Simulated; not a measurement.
Valence configurations of Rf (all share [Rn]). All-electron calculation, Dirac Kohn-Sham, PBEsol, spin-unpolarised, spherical densities, finite nucleus; open shells fill j = l - 1/2 first; Fermi nuclear charge, rms radius 5.95 fm (estimated from 0.836 A^(1/3) + 0.57 fm). Program: a radial shooting solver on a logarithmic mesh with Libxc functionals. Energies are relative to 5f14 6d2 7s2; eigenvalues in eV.

valence               E (eV)  e(5f5/2)  e(5f7/2)  e(6d3/2)  e(7p1/2)  e(7s1/2)
5f14 6d2 7s2           0.000   -18.203   -15.221    -2.440         -    -5.653
5f14 6d1.5 7s2 7p0.5   0.379   -19.388   -16.403    -3.197    -2.249    -6.206
5f14 6d1 7s2 7p1       0.955   -20.647   -17.660    -3.995    -2.633    -6.767
5f14 6d3 7s1           3.302   -17.296   -14.316    -2.012         -    -5.394
5f14 6d2 7s1 7p1       3.863   -19.395   -16.412    -3.343    -2.440    -6.376
5f13.5 6d2.5 7s2       6.866   -20.623   -17.583    -2.899         -    -5.841
5f13.5 6d2 7s2 7p0.5   7.458   -21.862   -18.820    -3.709    -2.318    -6.418
5f13 6d3 7s2          14.687   -23.047   -19.950    -3.348         -    -6.003
5f12.5 6d2 7s2 7p1.5  27.272   -29.600   -26.437    -6.531    -3.236    -7.966
5f12 6d4 7s2          33.227   -27.930   -24.718    -4.228         -    -6.273

NIST lists [Rn] 5f14 6d2 7s2 as the ground configuration; this level of theory agrees among the configurations tried. The energies are those of spherical spin-averaged densities, not of single terms.

Timing: 10 timed runs behind this took 0.24 to 0.26 s of wall time each (median 0.25 s), on one thread (processor not recorded).
